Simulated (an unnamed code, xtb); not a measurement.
# C6H5ClF+: which of two isomers lies lower

We compare I, `FC1=CC=C[C+](Cl)C1`, a singlet, with II, `F[C+]1C=C(Cl)C=CC1`, a singlet. Both are isolated ions in the gas phase, relaxed with PBE-D3(BJ)/def2-SVP.

Which of the two would you expect CCSD(T)/def2-SVP + ΔMP2/def2-TZVPP electronic energies to favour?

Structure II; the calculation gives E(II) − E(I) = −9.8 kJ/mol.

Level by level:

```csv
level,geometry,E(II) − E(I) (kJ/mol),departure from the last row (kJ/mol),"job, with rough time for the two"
GFN2-xTB,GFN2-xTB,−6.3,+3.5,optimisation
HF/STO-3G,GFN2-xTB,−5.3,+4.5,"single point, 0.44 s"
r2SCAN-D4/def2-SVP,GFN2-xTB,−5.9,+3.9,"single point, 4.4 s"
PBE-D3(BJ)/def2-SVP,PBE-D3(BJ)/def2-SVP,−5.9,+3.9,"optimisation, 16 s"
HF/def2-SVP,PBE-D3(BJ)/def2-SVP,−7.4,+2.4,part of the CCSD(T) run
MP2/def2-SVP,PBE-D3(BJ)/def2-SVP,−7.3,+2.5,part of the CCSD(T) run
CCSD(T)/def2-SVP,PBE-D3(BJ)/def2-SVP,−8.3,+1.4,single point
CCSD(T)/def2-SVP + ΔMP2/def2-TZVPP,PBE-D3(BJ)/def2-SVP,−9.8,,"single point, 83 s"
```

As drawn, both hold the same kinds of bond in the same numbers.

None of the levels shown reverses the order. The largest departure from CCSD(T)/def2-SVP + ΔMP2/def2-TZVPP is that of HF/STO-3G, 4.5 kJ/mol. The last row adds to CCSD(T) the change of the MP2 difference between the two basis sets, here −1.4 kJ/mol.

With thermal terms from frequencies at re-optimised GFN2-xTB minima (ideal gas, soft modes damped towards free rotors, one conformer each, 298.15 K, 1 atm): the zero-point term adds +0.2 kJ/mol; ΔH is −9.7 and ΔG −9.4 kJ/mol.

The correlated steps freeze 12 core orbitals. Programs: unnamed code, xtb 6.7.1; the last row on 4 threads of Arm Neoverse V1 on a shared host.

Wall times with 13 atoms in the input: unnamed code (10 runs), 0.22 to 31 s each. They ran on 4 threads of Arm Neoverse V1. Each time covers all that its run computed. The machines were shared, and the unnamed code was a development build.
